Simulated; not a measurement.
Valence configurations of At I. All-electron calculation, Dirac Kohn-Sham, LDA (Slater exchange, Perdew-Wang correlation), spin-unpolarised, spherical densities, finite nucleus; open shells are shared between the two j in proportion to 2j + 1; Fermi nuclear charge, rms radius 5.5391 fm. Program: a radial shooting solver on a logarithmic mesh with Libxc functionals. Energies are relative to [Hg] 6p5; eigenvalues in eV.

[Hg] 6p5: E (eV) 0.000; e(4f5/2) -197.60; e(4f7/2) -191.10; e(5d3/2) -41.846; e(5d5/2) -37.908; e(6p1/2) -9.086
[Xe] 4f14 5d10 6s1 6p6: E (eV) 12.588; e(4f5/2) -199.26; e(4f7/2) -192.77; e(5d3/2) -43.352; e(5d5/2) -39.395; e(6p1/2) -9.804
[Xe] 4f14 5d9.5 6s2 6p5.5: E (eV) 16.656; e(4f5/2) -200.85; e(4f7/2) -194.35; e(5d3/2) -44.184; e(5d5/2) -40.173; e(6p1/2) -9.714
[Xe] 4f14 5d9 6s2 6p6: E (eV) 34.211; e(4f5/2) -204.11; e(4f7/2) -197.61; e(5d3/2) -46.513; e(5d5/2) -42.427; e(6p1/2) -10.335
[Xe] 4f13 5d10 6s2 6p6: E (eV) 196.96; e(4f5/2) -219.14; e(4f7/2) -212.46; e(5d3/2) -48.684; e(5d5/2) -44.392; e(6p1/2) -10.436

NIST lists [Hg] 6p5 as the ground configuration; this level of theory agrees among the configurations tried. The energies are those of spherical spin-averaged densities, not of single terms.

Timing: 5 timed runs behind this needed 0.14 s of wall time each, on one thread (processor not recorded).
